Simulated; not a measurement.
Species: Bk8+. Configuration: [Xe] 4f14 5d9 5f4 6s2 6p6 (not the ground configuration). Calculated with a radial shooting solver on a logarithmic mesh with Libxc functionals: scalar-relativistic Kohn-Sham, PBEsol, spin-polarised, spherical densities, finite nucleus; open shells are filled with parallel spins first (spin-orbit coupling, left out, can overturn this in heavy ions); Fermi nuclear charge, rms radius 5.82 fm (estimated from 0.836 A^(1/3) + 0.57 fm).

Normalised radial functions P(r) = r R(r), r in bohr:

r         5d down  6p down  5f down
0.002501   0.0004   0.0139   0.0000
0.003336   0.0009   0.0215   0.0000
0.004449   0.0018   0.0331   0.0000
0.005934   0.0039   0.0502   0.0000
0.007914   0.0081   0.0744   0.0001
0.01056    0.0167   0.1067   0.0003
0.01408    0.0337   0.1458   0.0007
0.01878    0.0656   0.1852   0.0020
0.02504    0.1222   0.2099   0.0054
0.0334     0.2134   0.1949   0.0138
0.04455    0.3406   0.1126   0.0333
0.05895    0.4744  -0.0382   0.0737
0.07862    0.5491  -0.2148   0.1527
0.1049     0.4411  -0.2868   0.2822
0.1399     0.0655  -0.1269   0.4493
0.1865    -0.4663   0.2111   0.5855
0.2488    -0.7720   0.4017   0.5644
0.3318    -0.4556   0.1330   0.2735
0.4426     0.4102  -0.4030  -0.2612
0.5903     1.1907  -0.5527  -0.8189
0.7873     1.3001   0.0099  -1.1060
1.042      0.8546   0.7565  -1.0139
1.389      0.3461   1.0276  -0.6742
1.853      0.0815   0.7009  -0.3142
2.472      0.0097   0.2607  -0.0934
3.297      0.0005   0.0486  -0.0154
4.397      0.0000   0.0037  -0.0011

5d down: eigenvalue -247.97 eV, 2 radial nodes at r = 0.145, 0.391 bohr, <r> = 0.767 bohr, 90 % of the charge inside 1.11 bohr. 6p down: eigenvalue -127.18 eV, 4 radial nodes at r = 0.0554, 0.157, 0.357, 0.785 bohr, <r> = 1.42 bohr, 90 % of the charge inside 1.99 bohr. 5f down (empty): eigenvalue -121.41 eV, 1 radial node at r = 0.389 bohr, <r> = 0.982 bohr, 90 % of the charge inside 1.48 bohr.

Timing: the calculation behind this took 0.33 s on one thread (processor not recorded).
